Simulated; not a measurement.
Species: Fe2+. Configuration: [Ne] 3s2 3p5.5 3d6 4d0.5 (fractional occupations, a model configuration).

All-electron calculation, Dirac Kohn-Sham, PBEsol, spin-unpolarised, spherical densities, finite nucleus; open shells fill j = l - 1/2 first; Fermi nuclear charge, rms radius 3.7377 fm. Program: a radial shooting solver on a logarithmic mesh with Libxc functionals.

Energy parts (eV):
| part | energy |
|---|---|
| total | -34532.445 |
| kinetic | 35010.284 |
| electron-nucleus | -82115.574 |
| Hartree | 14033.562 |
| exchange-correlation | -1460.717 |

Orbitals (lengths in bohr, moments of r in powers of bohr; r(90%) holds 90 % of the orbital's charge):
| orbital | occ. | eigenvalue (eV) | <1/r> | r(90%) | <r> |
|---|---|---|---|---|---|
| 1s1/2 | 2 | -7016.966 | 25.96 | 0.104 | 0.05849 |
| 2s1/2 | 2 | -843.6482 | 5.577 | 0.414 | 0.2669 |
| 2p1/2 | 2 | -731.3535 | 5.526 | 0.383 | 0.2335 |
| 2p3/2 | 4 | -718.8755 | 5.427 | 0.387 | 0.2365 |
| 3s1/2 | 2 | -118.2129 | 1.756 | 1.21 | 0.8083 |
| 3p1/2 | 2 | -85.3252 | 1.631 | 1.30 | 0.8455 |
| 3p3/2 | 3.5 | -83.7631 | 1.609 | 1.32 | 0.8545 |
| 3d3/2 | 4 | -31.1650 | 1.281 | 1.74 | 1.026 |
| 3d5/2 | 2 | -30.9962 | 1.276 | 1.75 | 1.030 |
| 4s1/2 | 0 | -22.4466 | 0.5446 | 3.58 | 2.422 |
| 4p1/2 | 0 | -16.2735 | 0.4515 | 4.31 | 2.890 |
| 4p3/2 | 0 | -16.1383 | 0.4472 | 4.35 | 2.914 |
| 4d3/2 | 0.5 | -8.8119 | 0.2939 | 6.50 | 4.409 |
| 4d5/2 | 0 | -8.8011 | 0.2936 | 6.51 | 4.415 |
| 4f5/2 | 0 | -4.9281 | 0.1751 | 9.40 | 6.465 |
| 4f7/2 | 0 | -4.9280 | 0.1751 | 9.40 | 6.465 |

The highest occupied level is 4d3/2 at -8.812 eV. The configuration is held as typed, so some empty levels lie below it. The density falls to 0.001 e/bohr^3 at r = 3.51 bohr. The electron density at the nucleus is 1.506e+04 e/bohr^3. Summed over all electrons, <r^2> = 25.91 bohr^2, which gives a Langevin (diamagnetic) susceptibility term of -20.5 x 10^-6 cm^3/mol.

Run time: the run behind this took 0.1 s of wall time on one thread (processor not recorded).
